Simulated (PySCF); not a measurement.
C$_{2}$HCl$_{2}$, charge +1, singlet, geometry from GFN2-xTB (a state made from the parent by changing its charge); DF-R2SCAN/def2-TZVPD (PySCF).

Input for PySCF:
```python
from pyscf import gto, scf, dft
import numpy

mol = gto.Mole()
mol.atom = '''
    Cl    2.05318200   -0.56658359    0.15197707
    C     0.51394927   -0.40276810    0.06351596
    C    -0.76708450   -0.36004515   -0.00096763
    Cl   -1.88909716    0.91446797   -0.17821240
    H    -1.27063089   -1.33715491    0.07071073
'''
mol.basis = 'def2-tzvpd'
mol.charge = 1
mol.verbose = 4
mol.build()
print('smallest overlap eigenvalue', numpy.linalg.eigvalsh(mol.intor('int1e_ovlp'))[0])

mf = dft.RKS(mol)
mf.xc = 'r2scan'
mf = mf.density_fit(auxbasis='def2-universal-jkfit')
mf = scf.addons.remove_linear_dep_(mf, threshold=1e-4, lindep=1e-4)
mf.kernel()
mf.analyze()
```

Task: Predict the main parts of the log of this PySCF run.

Result: 
```
PySCF version 2.14.0

[INPUT] verbose = 4
[INPUT] num. atoms = 5
[INPUT] num. electrons = 46
[INPUT] charge = 1
[INPUT] spin (= nelec alpha-beta = 2S) = 0
[INPUT] symmetry False subgroup None
[INPUT] Mole.unit = angstrom
[INPUT] Symbol           X                Y                Z      unit          X                Y                Z       unit  Magmom
[...]
nuclear repulsion = 167.081823699156
number of shells = 63
number of NR pGTOs = 259
number of NR cGTOs = 175
basis = def2-tzvpd
ecp = {}
input.py:21: DeprecationWarning: remove_linear_dep_ is deprecated and will be removed in a future release. Linear dependency handling is now built into the SCF procedure by default. Linear dependency removal can be controlled using the following settings:
  pyscf.scf.hf.remove_overlap_zero_eigenvalue = True
  pyscf.scf.hf.overlap_zero_eigenvalue_threshold = 1e-6

  mf = scf.addons.remove_linear_dep_(mf, threshold=1e-4, lindep=1e-4)
smallest overlap eigenvalue 6.56589319605432e-06
Applying remove_linear_dep_ on SCF object.
Using canonical orthogonalization with threshold 0.0001

******** <class 'pyscf.df.df_jk.DFRKS'> ********
method = DFRKS
initial guess = minao
damping factor = 0
level_shift factor = 0
DIIS = <class 'pyscf.scf.diis.CDIIS'>
diis_start_cycle = 1
diis_space = 8
diis_damp = 0
SCF conv_tol = 1e-09
SCF conv_tol_grad = None
SCF max_cycles = 50
direct_scf = False
XC library pyscf.dft.libxc version 7.1.2
    S. Lehtola, C. Steigemann, M. J. T. Oliveira, and M. A. L. Marques,  SoftwareX 7, 1–5 (2018)
XC functionals = r2scan
    J. W. Furness, A. D. Kaplan, J. Ning, J. P. Perdew, and J. Sun,  J. Phys. Chem. Lett. 11, 8208–8215 (2020)
    J. W. Furness, A. D. Kaplan, J. Ning, J. P. Perdew, and J. Sun,  J. Phys. Chem. Lett. 11, 9248–9248 (2020)
    J. W. Furness, A. D. Kaplan, J. Ning, J. P. Perdew, and J. Sun,  J. Phys. Chem. Lett. 11, 8208–8215 (2020)
    J. W. Furness, A. D. Kaplan, J. Ning, J. P. Perdew, and J. Sun,  J. Phys. Chem. Lett. 11, 9248–9248 (2020)
radial grids:
    Treutler-Ahlrichs [JCP 102, 346 (1995); DOI:10.1063/1.469408] (M4) radial grids

becke partition: Becke, JCP 88, 2547 (1988); DOI:10.1063/1.454033
pruning grids: <function nwchem_prune>
grids dens level: 3
symmetrized grids: False
atomic radii adjust function: <function treutler_atomic_radii_adjust>
small_rho_cutoff = 0
Set gradient conv threshold to 3.16228e-05
Initial guess from minao.
tot grids = 75808
init E= -997.698104121277
[...]
[...]
[...]
cycle= 34 E= -996.739151727406  delta_E= -1.57e-09  |g|= 0.000327  |ddm|= 0.000165
[...]
cycle= 35 E= -996.73915171835  delta_E= 9.06e-09  |g|= 0.000378  |ddm|= 0.000127
[...]
cycle= 36 E= -996.739151721158  delta_E= -2.81e-09  |g|= 0.000334  |ddm|= 0.000221
[...]
cycle= 37 E= -996.739151738237  delta_E= -1.71e-08  |g|= 0.000272  |ddm|= 0.000378
[...]
cycle= 38 E= -996.739151716347  delta_E= 2.19e-08  |g|= 0.000395  |ddm|= 0.000226
[...]
cycle= 39 E= -996.739151709954  delta_E= 6.39e-09  |g|= 0.000418  |ddm|= 7.6e-05
[...]
cycle= 40 E= -996.739151721717  delta_E= -1.18e-08  |g|= 0.000377  |ddm|= 0.000107
[...]
cycle= 41 E= -996.739151719444  delta_E= 2.27e-09  |g|= 0.000377  |ddm|= 0.000135
[...]
cycle= 42 E= -996.739151707919  delta_E= 1.15e-08  |g|= 0.000423  |ddm|= 0.000112
[...]
cycle= 43 E= -996.739151717019  delta_E= -9.1e-09  |g|= 0.000378  |ddm|= 0.000104
[...]
cycle= 44 E= -996.739151707465  delta_E= 9.55e-09  |g|= 0.000425  |ddm|= 0.000113
[...]
cycle= 45 E= -996.739151713504  delta_E= -6.04e-09  |g|= 0.000371  |ddm|= 0.000291
[...]
cycle= 46 E= -996.739151725122  delta_E= -1.16e-08  |g|= 0.000344  |ddm|= 0.000304
[...]
cycle= 47 E= -996.739151711323  delta_E= 1.38e-08  |g|= 0.000412  |ddm|= 0.000116
[...]
cycle= 48 E= -996.739151716156  delta_E= -4.83e-09  |g|= 0.000389  |ddm|= 8.83e-05
[...]
cycle= 49 E= -996.739151725425  delta_E= -9.27e-09  |g|= 0.000366  |ddm|= 0.0002
[...]
cycle= 50 E= -996.73915172198  delta_E= 3.44e-09  |g|= 0.000367  |ddm|= 0.000226
SCF not converged.
SCF energy = -996.73915172198
**** SCF Summaries ****
Total Energy =                        -996.739151721980079
Nuclear Repulsion Energy =             167.081823699156018
One-electron Energy =                -1693.535381601956033
Two-electron Energy =                  529.714406180819879
Two-electron Coulomb Energy =          596.983197845369205
DFT Exchange-Correlation Energy =      -67.268791664549383
HOMO-LUMO gap [eV] =                     1.786431271847659
**** MO energy ****
[...]
 ** Mulliken pop on meta-lowdin orthogonal AOs  **
 ** Mulliken pop  **
 ** Mulliken atomic charges  **
charge of    0Cl =      0.52626
charge of    1C =      0.14692
charge of    2C =     -0.12129
charge of    3Cl =      0.19083
charge of    4H =      0.25728

WARN: System has nonzero charge 1; the dipole moment is origin-dependent.
Location of origin: [0. 0. 0.]

Dipole moment(X, Y, Z, Debye):  2.11767, -2.06756,  0.30152
```

Convergence was not reached.
